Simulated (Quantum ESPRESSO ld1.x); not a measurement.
Species: the francium ion Fr2.75+. Configuration: [Xe] 4f14 5d(3/2: 4, 5/2: 5.25) 6s2 6p5 (fractional occupations, a model configuration).

All-electron calculation, Dirac Kohn-Sham, LDA (Slater exchange, Perdew-Zunger correlation), spin-unpolarised, spherical densities, point nucleus; open shells fill j = l - 1/2 first. Program: ld1.x of Quantum ESPRESSO 7.5.

Energy parts (hartree):
| part | energy |
|---|---|
| total | -24313.11 |
| kinetic | 29004.04 |
| electron-nucleus | -62025.46 |
| Hartree | 9127.53 |
| exchange-correlation | -419.22 |

Orbitals (lengths in bohr, moments of r in powers of bohr; r(max) is where P^2 peaks):
orbital  occ.  eigenvalue (hartree)  r(max)      <r>   <1/r>  small-component weight
1s1/2       2              -3717.76  0.0090  0.01480   111.6                1.12e-01
2s1/2       2              -680.400   0.053  0.06148   27.87                2.61e-02
2p1/2       2              -654.965   0.039  0.05012   27.78                2.62e-02
2p3/2       4              -548.128   0.047  0.05968   21.36                2.26e-02
3s1/2       2              -168.630   0.149   0.1599   10.18                8.87e-03
3p1/2       2              -157.094   0.138   0.1507   10.09                8.82e-03
3p3/2       4              -132.854   0.155   0.1680   8.394                7.77e-03
3d3/2       4              -114.197   0.120   0.1453   8.299                7.67e-03
3d5/2       6              -109.144   0.124   0.1505   7.939                7.40e-03
4s1/2       2              -41.6026   0.331   0.3501   4.350                3.14e-03
4p1/2       2              -36.5049   0.328   0.3496   4.239                3.05e-03
4p3/2       4              -30.3617   0.361   0.3852   3.652                2.64e-03
4d3/2       4              -22.1316   0.350   0.3851   3.467                2.43e-03
4d5/2       6              -20.9887   0.361   0.3961   3.340                2.33e-03
4f5/2       6              -10.2165   0.313   0.3942   3.045                1.98e-03
4f7/2       8              -9.93606   0.315   0.3999   2.997                1.94e-03
5s1/2       2              -9.20975   0.702   0.7483   1.884                9.44e-04
5p1/2       2              -7.32854   0.731   0.7861   1.769                8.54e-04
5p3/2       4              -5.99074   0.804   0.8679   1.555                7.21e-04
5d3/2       4              -3.26745   0.892    1.004   1.317                5.39e-04
5d5/2    5.25              -3.07854   0.914    1.035   1.271                5.10e-04
6s1/2       2              -1.97163    1.55    1.692  0.7780                2.15e-04
6p1/2       2              -1.46159    1.71    1.904  0.6836                1.69e-04
6p3/2       3              -1.25031    1.91    2.118  0.6050                1.38e-04

The highest occupied level is 6p3/2 at -34.023 eV. The density falls to 0.001 e/bohr^3 at r = 3.81 bohr. Summed over all electrons, <r^2> = 52.75 bohr^2, which gives a Langevin (diamagnetic) susceptibility term of -41.8 x 10^-6 cm^3/mol.

Cost: the calculation behind this took 0.89 s of wall time on one thread (processor not recorded).
